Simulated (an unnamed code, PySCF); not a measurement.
Isomers of CH4BFS, B3LYP-D3(BJ)/def2-TZVP minima; one conformer of each, the lowest of an xTB search, which can miss the lowest at this level.

A: CSBF

B: CB(F)S

Programs: the unnamed code with Gaussian orbitals; PySCF for the dispersion terms. Each number belongs to the level named beside it.

Q: Rank these by electronic energy (lowest first), as BLYP-D4/def2-TZVPP gives it.

A: B (0.0 kJ/mol), A (55.4 kJ/mol)
